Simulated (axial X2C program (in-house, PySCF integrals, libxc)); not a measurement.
## Which molecule has these constants?

All values come from calculations with an in-house relativistic program for diatomic molecules, spin-free (one-electron X2C) or two-component (2c: spin–orbit coupling with atomic mean-field Coulomb and Gaunt terms, which also bring small scalar terms), in Dyall basis sets with cores contracted in-house; open shells are unrestricted.

A two-component CCSD(T) calculation in a Dyall 3-zeta basis gave Re = 3.336 Å, ωe = 211.4 cm⁻¹, De = 0.75 eV, Ω = 0.

Which molecule is it?
A. LiFr
B. LiH
C. LiK
D. LiNa
E. LiRb

C. The others have LiFr 3.701 Å and 183.3 cm⁻¹ (Ω = 0); LiH 1.606 Å and 1396.0 cm⁻¹ (Ω = 0); LiRb 3.491 Å and 196.0 cm⁻¹ (Ω = 0); LiNa 2.904 Å and 254.3 cm⁻¹ (Ω = 0).

Frozen shells (counts by l): LiK K 2s1p, Li 1s, 10 electrons correlated; LiFr Fr 5s4p3d1f, Li 1s, 10 electrons correlated; LiH Li 1s, H none, 2 electrons correlated; LiRb Rb 3s2p1d, Li 1s, 10 electrons correlated; LiNa Na 1s, Li 1s, 10 electrons correlated. Coupled cluster in natural virtuals with an MP2 remainder. Where the outer core of a metal is frozen, bonds come out longer and ionisation energies lower.

Each entry is the lowest single determinant of a limited PBE0 search at one distance. De goes to single-determinant-based atoms at the same level (for ions the charge split of lowest energy) and is withheld (n/a) where an atom does not fit its ground term or J level. Main or longest-lived isotopes.

Timing: 5 timed runs behind this (inputs of 2 atoms) took 0.46 to 31 s of wall time each (median 17 s), on one thread of various Arm Neoverse and Intel Xeon processors. The hosts were shared with other jobs.
